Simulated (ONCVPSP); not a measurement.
**What the settings do to the ONCV potential of Np**

Base potential:

neptunium (Np), optimised norm-conserving Vanderbilt (ONCV), made with ONCVPSP 4.0.1 (LDA (Perdew-Wang 92), fully relativistic). Core [Xe] 4f14 5d10, reference 5f4 6s2 6p6 6d1 7s2. Waves: 6s+7s: rc 2.45 bohr, ncon 4, nbas 7, qcut 6 1/bohr, 3 projectors, debl 1.2 Ha; 6p: rc 2.45 bohr, ncon 4, nbas 8, qcut 5.2 1/bohr, 2 projectors, debl 1.6 Ha; 6d: rc 3.35 bohr, ncon 4, nbas 8, qcut 4 1/bohr, 3 projectors, debl 3.4 Ha; 5f: rc 1.40 bohr, ncon 4, nbas 9, qcut 14.4 1/bohr, 3 projectors, debl 2.7 Ha. Local part: polynomial inside 1.00 bohr (lpopt 5, dvloc0 1 Ha). Core correction: none.

Open shells are filled in proportion to 2j + 1.

Cutoffs, loose and tight: the cutoffs (Ha) at which the residual kinetic energy of the hardest occupied pseudo-wave falls to 1 and 0.1 mHa per electron. They do not see the model core or the augmentation charge, which bear on the density cutoff. Test errors are all-electron minus pseudo excitation energies from the reference, over the configurations 5f4 6s2 6p6 6d1 7s1; 5f4 6s2 6p6 6d1 7s0; 5f4 6s2 6p6 6d0 7s0; 5f4 6s2 6p5 6d1 7s2. A dash means not determined; rows that change the core or the reference have their own tests. The largest error is taken over the tests solved by every variant that gives reliable tests at all: 5f4 6s2 6p5 6d1 7s2; 5f4 6s2 6p6 6d1 7s0; 5f4 6s2 6p6 6d1 7s1.

A true bound ghost makes a file unfit for plane-wave use even where its test errors are small: the radial tests pick states by their node count and pass the ghost by.

```csv
change,outcome,"cutoff, loose","cutoff, tight",bound ghosts,GHOST(+) flags above zero,largest test error (meV)
base,generated,63 Ha,73 Ha,"s, p3/2, p1/2","d5/2, d3/2",-8.9
f: qcut 16.2,generated,63 Ha,73 Ha,"s, p3/2, p1/2","d5/2, d3/2",-8.8
f: qcut 18.2,"failed: ERROR pspot: first pseudo wave function has node, program will stop",–,–,–,–,–
f: qcut 19.9,"failed: ERROR pspot: first pseudo wave function has node, program will stop",–,–,–,–,–
f: qcut 21.4,"failed: ERROR pspot: first pseudo wave function has node, program will stop",–,–,–,–,–
```

What comes out with this change to the base: f: qcut 8.9?

outcome: generated; cutoff, loose: 56 Ha; cutoff, tight: 168 Ha; bound ghosts: s, p3/2, p1/2; GHOST(+) flags above zero: d5/2, d3/2; largest test error (meV): -8.2.

What comes out with this change to the base: f: qcut 10.2?

outcome: generated; cutoff, loose: 46 Ha; cutoff, tight: 54 Ha; bound ghosts: s, p3/2, p1/2; GHOST(+) flags above zero: d5/2, d3/2; largest test error (meV): -8.4.

What comes out with this change to the base: f: qcut 12.8?

outcome: generated; cutoff, loose: 57 Ha; cutoff, tight: 65 Ha; bound ghosts: s, p3/2, p1/2; GHOST(+) flags above zero: d5/2, d3/2; largest test error (meV): -8.8.

Reading the sweep of the qcut of the f channel (base included, trends over the rows without a ghost): Bound ghosts are found at 8.9, 10.2, 12.8, 14.4, 16.2 1/bohr. Every judged row has one, so this setting neither creates nor removes them. The generation fails at 18.2, 19.9, 21.4 1/bohr.

Time and hardware: 8 timed runs behind this (3 unconverged or failed) lasted 3.8 to 13 s of wall time each (median 13 s), on one thread (processor not recorded).
